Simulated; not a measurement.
Results of a calculation; reference values are marked as such.
Ionisation ladder of iron, from Fe VI to Fe XIV. Each ion is in the ground configuration listed by NIST, and IE = E(next ion) - E(this ion). Code: a radial shooting solver on a logarithmic mesh with Libxc functionals. Model: non-relativistic Kohn-Sham, PBE, spin-polarised, spherical densities, point nucleus; open shells are filled with parallel spins first.

species,configuration,E (hartree),"IE, Delta-SCF (eV)",-e(HOMO) (eV),HOMO,<r> HOMO (bohr),"IE, NIST (eV)",kind,error (eV)
Fe VI,[Ar] 3d3,-1256.53099,99.947,87.990,3d up,0.859,98.99,exp.,+0.962
Fe VII,[Ar] 3d2,-1252.85800,125.03,112.20,3d up,0.816,124.97,exp.,+0.1
Fe VIII,[Ar] 3d1,-1248.26339,151.73,138.12,3d up,0.780,151.06,exp.,+0.7
Fe IX,[Ar],-1242.68734,233.79,219.98,3p,0.762,233.6,semi-emp.,+0.2
Fe X,[Ne] 3s2 3p5,-1234.09553,261.72,247.70,3p down,0.747,262.1,semi-emp.,-0.4
Fe XI,[Ne] 3s2 3p4,-1224.47753,289.81,275.77,3p down,0.732,290.9,semi-emp.,-1.1
Fe XII,[Ne] 3s2 3p3,-1213.82731,328.17,312.90,3p up,0.714,331,semi-emp.,-2.6
Fe XIII,[Ne] 3s2 3p2,-1201.76742,358.91,343.50,3p up,0.702,361,semi-emp.,-2.1
Fe XIV,[Ne] 3s2 3p1,-1188.57759,389.68,374.34,3p up,0.689,392,semi-emp.,-2.5

Reference values: NIST Atomic Spectra Database (exp. = measured, semi-emp. = semi-empirical, theory = theoretical value adopted there). Errors are taken from the NIST values before rounding. The ionisation energy per charge of the ion left behind rises most, in proportion, at Fe IX ([Ar]), from 18.967 to 25.977 eV. Against the entries that are not theoretical the mean signed error is -0.1 % and the largest +1.0 %. Open shells are spherical and high-spin; term and fine-structure splittings are not resolved.

Timing: 10 timed runs behind this took 0.07 to 2.8 s of wall time each (median 0.08 s), on one thread (processor not recorded).
